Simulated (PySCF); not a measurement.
# Simulated absorption spectrum

Compound: C2H8O3Si2.
InChI=1S/C2H8O3Si2/c3-2(6)4-1-5-7/h1H2,6-7H3

Method used: TDDFT B3LYP/def2-SVPD, vertical, gas phase, core orbitals frozen in the response in PySCF 2.14.0, density-fitted response routines. Geometry: GFN2-xTB, one conformer, isolated molecule. Torsions of this conformer, `[O:1]=[C:2]([SiH3:3])[O:4][CH2:5][O:6][SiH3:7]`: O1–C2–O4–C5 -1°, C2–O4–C5–O6 -78°, O4–C5–O6–Si7 71°.

Computed states:

```json
{"state": "S1", "E (eV)": "4.98", "f": "0.0026"}
{"state": "S2", "E (eV)": "6.16", "f": "0.0004"}
{"state": "S3", "E (eV)": "6.47", "f": "0.0082"}
{"state": "S4", "E (eV)": "6.93", "f": "0.0017"}
{"state": "S5", "E (eV)": "7.23", "f": "0.059"}
{"state": "S6", "E (eV)": "7.39", "f": "0.0068"}
{"state": "S7", "E (eV)": "7.45", "f": "0.067"}
{"state": "S8", "E (eV)": "7.54", "f": "0.015"}
```

Broadening: Gaussians 0.4 eV wide at half height, area fixed by f = 4.319×10⁻⁹ ∫ε dν̃. The width is an assumption, not a result. The curve ends short of the highest state used, and states not computed would add to its high-energy end.

(1) Give the broadened spectrum and its maxima.

(2) Coming from long wavelengths, where does ε first pass 100 L mol⁻¹ cm⁻¹?

(3) Does any computed singlet lie in the visible range?

(4) On this curve, what absorbance would a 10⁻⁵ mol/L sample give at 266 nm over a 1 cm path?

Results:

(1) 
| λ (nm) | ε (L mol⁻¹ cm⁻¹) |
| --- | --- |
| 178.8 | 1037 |
| 181.8 | 373 |
| 184.7 | 287 |
| 187.7 | 426 |
| 190.7 | 551 |
| 193.7 | 518 |
| 196.7 | 360 |
| 199.7 | 196 |
| 202.7 | 92 |
| 205.6 | 41 |
| 208.6 | 18 |
| 211.6 | 7 |
| 214.6 | 2 |
| 217.6 | 1 |
| 220.6 | 0 |
| 223.6 | 1 |
| 226.5 | 2 |
| 229.5 | 7 |
| 232.5 | 19 |
| 235.5 | 41 |
| 238.5 | 74 |
| 241.5 | 113 |
| 244.5 | 148 |
| 247.4 | 169 |
| 250.4 | 171 |
| 253.4 | 153 |
| 256.4 | 122 |
| 259.4 | 88 |
| 262.4 | 57 |
| 265.4 | 34 |
| 268.3 | 19 |
| 271.3 | 10 |
| 274.3 | 5 |
| 277.3 | 2 |
| 280.3 | 1 |
| 283.3 | 0 |

Maxima: 249 nm (4.98 eV), ε about 170, made up of S1 (100%); 192 nm (6.47 eV), ε about 560, made up of S3 (98%) (ε in L mol⁻¹ cm⁻¹; maxima over ε = 5, shares over 10%). At its high-energy end, 6.94 eV, the curve is still rising (ε about 1100, from S4 and S5).

(2) At about 258 nm (4.80 eV), 0.18 eV below S1.

(3) No computed singlet lies in the visible range (380 to 750 nm); the lowest, at 249 nm, stands 1.71 eV above its violet end (3.26 eV).

(4) 266 nm is 4.661 eV, where ε is about 31 L mol⁻¹ cm⁻¹, so A = ε c l ≈ 0.00031 (Beer–Lambert, with the gas-phase spectrum and the assumed width).

Timing: the TDDFT B3LYP/def2-SVPD run behind this (15 atoms in its input) took 74 s of wall time on one thread of Arm Neoverse N1, with a peak memory of 0.87 GiB. The host was shared, so the time is rough.
